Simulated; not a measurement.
Compare A (`OC/C=C/[SiH3]`) with its isomer B (`CC[SiH]1CO1`).

Isolated molecules relaxed with PBE0-D4/def2-TZVP; ΔE leaves out vibrations. CCSD(T)/CBS is the MP2 limit (def2-TZVPP, def2-QZVPP) plus CCSD(T) − MP2 in def2-TZVPP, frozen cores. DFT in def2-TZVPP. B3LYP here is the variant with VWN-RPA as its local correlation; programs differ in this. One conformer a species, not always the lowest.

Problem. Which is lower in electronic energy at CCSD(T)/CBS, and by how much? (Estimate.)

Solution. Computed: B, by 16.7 kcal/mol.

Problem. Give E(B) − E(A) in kcal/mol with BLYP-D4, CCSD(T)/def2-TZVPP, ωB97M-V, B3LYP-D4, CCSD(T)/def2-SVP, MP2/def2-TZVPP, r2SCAN-D4. (Estimate.)

Solution. The calculation gave: BLYP-D4 -15.2, CCSD(T)/def2-TZVPP -16.0, ωB97M-V -18.2, B3LYP-D4 -15.5, CCSD(T)/def2-SVP -9.4, MP2/def2-TZVPP -19.0, r2SCAN-D4 -19.8. None reverses the order clearly.

Problem. Does the order hold for the free energy at 298.15 K (harmonic terms from PBE0-D4)? (Estimate.)

Solution. The calculation gave: Yes: G(B) − G(A) = -13.8 kcal/mol, for one conformer each. Modes under 60 cm⁻¹, often nearly free rotors, make the harmonic entropy too high.

Largest T1 diagnostic: 0.012.

Leaving LDA and LC-ωPBE aside and taking each functional with its dispersion term where it has one, the values, not all of them listed here, spread over 4.8 kcal/mol, from r2SCAN-D4 to BHLYP-D4. LDA lies −1.6 kcal/mol from PBE without D4. At CCSD(T), def2-SVP lies +7.3 kcal/mol from the extrapolated value and def2-TZVPP +0.7 kcal/mol.

Wall-clock times of runs on species here (13 atoms): BLYP-D4/def2-TZVPP single point (2 runs), 2.2 to 2.3 s each; PBE0-D4/def2-TZVPP single point (2 runs), 3.1 to 3.2 s each; B3LYP-D4/def2-TZVPP single point (2 runs), 5.5 s each; B97M-V/def2-TZVPP single point (2 runs), 9.5 to 11 s each; PBE0-D4/def2-TZVP relaxation (2 runs), 35 s each; CCSD(T)/def2-TZVPP single point (2 runs), 3.6 to 3.7 min each. They ran on 4 threads of Arm Neoverse V1. The hosts were shared, and the program was a development build.
